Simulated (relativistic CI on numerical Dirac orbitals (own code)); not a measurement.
Computed by Dirac-Coulomb-Breit CI, orbitals from a KLI potential per configuration, QED by a radiative potential, unscaled Slater integrals (own radial code, finite nucleus).

The strongest absorption lines from the ground level of an ion, among the configurations computed and to levels below about 3970 eV (vacuum wavelength in Å, gf): 5.3596 (0.12), 7.4306 (0.081), 7.6645 (0.67), 8.0366 (0.74), 8.9823 (0.65), 22.755 (3), 28.543 (0.61), 34.140 (0.0035).

(1) Which ion is it?
A. Hs62+
B. Hs64+
C. Cf52+
D. Lr57+

## Answers

(1) A. Hs62+ has 46 electrons and the ground level 4s2 4p6 4d10 1S_0; the strongest line goes to 4s2 4p6 4d9 4f 1P°_1. The pattern of lines fixes the number of electrons, and along that sequence the line energies rise steadily with the charge (about as its square where n changes within one kind of shell, about linearly where n is kept but much faster in heavy ions where fine structure, which grows about as Z⁴, sets the gap, and irregularly where shells cross), which fixes Z. Configurations outside the model, such as inner-shell arrays, can give stronger lines. At this charge energies of transitions that change n are usually good to better than 1 %, and those within a shell (Δn = 0) to a few per cent.

LS names give the leading component of a level, which can be under half, so a name can repeat, a term be missing and a line seem to break the LS rules.

The run behind this took 3.4 s of wall time on one thread of Arm Neoverse N1. The host was shared with other jobs, which can slow a run.
